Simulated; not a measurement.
Problem. Es2+, 97 electrons, occupied as [Rn] 5f10 7f1 (not the ground configuration). All-electron calculation, scalar-relativistic Kohn-Sham, PBEsol, spin-unpolarised, spherical densities, finite nucleus; Fermi nuclear charge, rms radius 5.85 fm (estimated from 0.836 A^(1/3) + 0.57 fm). Program: a radial shooting solver on a logarithmic mesh with Libxc functionals. Some entries of the table are withheld. Estimate them.

orbital  occ.  eigenvalue (hartree)  <1/r> (bohr^-1)
1s          2             -5107.083            140.8
2s          2             -983.6724            33.24
2p          6             -794.7831            26.56
3s          2             -254.7984            12.16
3p          6             -203.2343            10.31
3d         10             -163.3792            9.473
4s          2                   (1)            5.331
4p          6             -51.50081            4.592
4d         10             -36.32544            4.144
4f         14             -20.87629            3.805
5s          2             -16.37556              (2)
5p          6             -10.99637            2.098
5d         10              -5.82194            1.761
6s          2              -3.07226            1.051
6p          6                   (3)           0.8208
5f         10              -1.12158            1.215
7f          1              -0.15713           0.1335

Solution. 
(1) 4s eigenvalue (hartree): -68.29732
(2) 5s <1/r> (bohr^-1): 2.464
(3) 6p eigenvalue (hartree): -1.79916

Run time: the run behind this took 0.18 s of wall time on one thread (processor not recorded).
